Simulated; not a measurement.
C₂H₇AlO⁺, that is AlMe2(OH) with one electron fewer. The state is a doublet with charge 1. Geometry PBE-D4/def2-SVP; atoms count from 1.

Cartesian coordinates in Å:
```
Al -0.4537 -0.0893 -0.1518
C 0.6521 1.4706 -0.8167
H 1.6964 1.3776 -0.4713
H 0.1092 2.3345 -0.3800
H 0.5244 1.3758 -1.9150
C 0.5111 -1.2434 1.2030
H 0.6334 -2.1935 0.6425
H -0.2422 -1.3020 2.0157
H 1.4644 -0.7733 1.5010
O -1.9969 -0.3915 -0.6650
H -2.8983 -0.5653 -0.9624
```

Question: Estimate the Mulliken populations from the PBE0/def2-TZVP orbitals of the program.

Answer: 
```json
{"atom": "Al1", "charge (e)": "0.69", "spin (α − β)": "0.05"}
{"atom": "C2", "charge (e)": "-0.41", "spin (α − β)": "0.45"}
{"atom": "H3", "charge (e)": "0.20", "spin (α − β)": "-0.01"}
{"atom": "H4", "charge (e)": "0.21", "spin (α − β)": "0.00"}
{"atom": "H5", "charge (e)": "0.22", "spin (α − β)": "0.00"}
{"atom": "C6", "charge (e)": "-0.41", "spin (α − β)": "0.45"}
{"atom": "H7", "charge (e)": "0.22", "spin (α − β)": "0.00"}
{"atom": "H8", "charge (e)": "0.22", "spin (α − β)": "0.00"}
{"atom": "H9", "charge (e)": "0.20", "spin (α − β)": "-0.01"}
{"atom": "O10", "charge (e)": "-0.50", "spin (α − β)": "0.07"}
{"atom": "H11", "charge (e)": "0.37", "spin (α − β)": "0.00"}
```
Mulliken values and Mayer orders depend strongly on the basis.

Question: Where does the spin sit?

Answer: Summed by element: Al 0.05, C 0.89, H -0.01, O 0.07, of 1 unpaired in all. Largest on single atoms: C2 0.45, C6 0.45, O10 0.07.

Question: And the Mayer bond orders between bonded heavy atoms (over 0.3)?

Answer: Al1–C2 0.82 (2.02 Å); Al1–C6 0.82 (2.02 Å); Al1–O10 1.33 (1.65 Å).
